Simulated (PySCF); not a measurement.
[PySCF 2.14: structure optimised with GFN2-xTB; GIAO PBE0/pcSseg-1 shieldings; equivalent nuclei averaged; in vacuum; non-relativistic; single conformer]

Scale: TMS for 1H, 13C (reference shieldings calculated alike). Shifts are as computed. Against solution values, carbons near 30 ppm lie about +3 ppm off and those near 130 ppm about +5 ppm; carbons on Cl a further +6 ppm. Of 1211 compounds with measured shifts, 218 miss one by over three times the rms of a fit or turn the order of signals round; such compounds aren't used in these exercises. Carbons bonded to Cl come out too deshielded. OH and NH positions are gas-phase values without hydrogen bonding to other molecules.

**Question.** Order these molecules by the shift of their most deshielded carbon-bound hydrogen, lowest δ first.
A. CN(C)P(C)C
B. [SiH3]O[SiH2]C([SiH3])[SiH3]
C. Clc1cccc2c1CC2
D. C=Cc1cccc(Cl)c1

**Answer.** B (-1.17 ppm, hydrogen on an sp3 CH bonded to 3 Si), A (2.29 ppm, hydrogen on a methyl carbon bonded to N), C (7.46 ppm, hydrogen on an aromatic CH), D (8.03 ppm, hydrogen on an aromatic CH).

**Question.** Order these molecules by the shift of their most shielded carbon, lowest δ first.
A. Clc1cccc2c1CC2
B. [SiH3]O[SiH2]C([SiH3])[SiH3]
C. CN(C)P(C)C
D. C=Cc1cccc(Cl)c1

**Answer.** B (-11.3 ppm, sp3 CH bonded to 3 Si), C (22.0 ppm, methyl carbon bonded to P), A (29.7 ppm, sp3 CH2 on an aromatic ring), D (120.4 ppm, terminal =CH2 carbon).

**Question.** How many 13C and 1H signals does each give (equivalence by symmetry and fast rotation, but not about amide C–N or C=N bonds)? `O[Si@H]1C=C[Si@H](CCl)C=C1`, `C=Cc1cccc(Cl)c1`, `CN(C)P(C)C`, `[SiH3]O[SiH2]C([SiH3])[SiH3]`, `Clc1cccc2c1CC2`

**Answer.** O[Si@H]1C=C[Si@H](CCl)C=C1: 3 C, 6 H; C=Cc1cccc(Cl)c1: 8 C, 7 H; CN(C)P(C)C: 2 C, 2 H; [SiH3]O[SiH2]C([SiH3])[SiH3]: 1 C, 4 H; Clc1cccc2c1CC2: 8 C, 5 H.

Cost: 5 timed runs behind this (PBE0/pcSseg-1 NMR shielding; inputs of 16 to 18 atoms) took 17 s to 1.8 min of wall time each (median 36 s), on one thread of Intel Xeon Platinum 8259CL or Intel Xeon at 2.5 GHz (where recorded). Some hosts were shared with other jobs.
